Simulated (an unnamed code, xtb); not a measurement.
One start relaxed at several levels (xtb for GFN2-xTB, else the unnamed code in def2-TZVP with def2 ECPs; the unnamed code runs restricted): MoF3Cl3, start shape: pentagonal pyramidal, Cl at the apex.

```xyz
7

Mo     0.0196    -0.1656    -0.0559
Cl     0.8271     1.5460     1.7457
Cl    -0.2293     1.4998    -2.0539
Cl    -2.4717     0.6084    -0.2021
F     -1.1722    -1.4152     1.2308
F      1.2084    -1.8471     0.5742
F      1.8182    -0.2264    -1.2388
```
Charge 0, spin multiplicity 1.

Bonds are judged by distance (1.2 times the sum of covalent radii, 1.32 for bridging hydrogen, 1.5 where pieces are held stiffly; atoms across a flat four-ring of two O, N, S or halogen bridges, and doubly bridged s-block atoms, are not joined).

```csv
level,first stationary point,lowering from it (kcal/mol),final structure,point group,Cl–Mo bonds (Å),F–Mo bonds (Å),lowest mode (cm⁻¹),"rough cost (core-s, shared machine)"
GFN2-xTB,minimum,0.0,"same bonds, octahedral, trans Cl/F, Cl/F, Cl/F",C3v,2.181,1.818,128,-
B3LYP (VWN5)-D3(BJ),minimum,0.0,"same bonds, octahedral, trans Cl/F, Cl/F, Cl/F",C3v,2.273,1.853,98,900
```

GFN2-xTB: Another start of this set ends 5.62 kcal/mol lower at this level (octahedral, trans Cl/Cl, Cl/F, F/F; that end against this one: Cl–Mo 2.17/2.28 against 2.18 Å; F–Mo 1.76/1.81 against 1.82 Å; sorted bond angles differing by up to 91°; C2v).
B3LYP (VWN5)-D3(BJ): Another start of this set ends 1.19 kcal/mol lower at this level (octahedral, trans Cl/Cl, Cl/F, F/F; that end against this one: sorted bond angles differing by up to 91°; C2v).
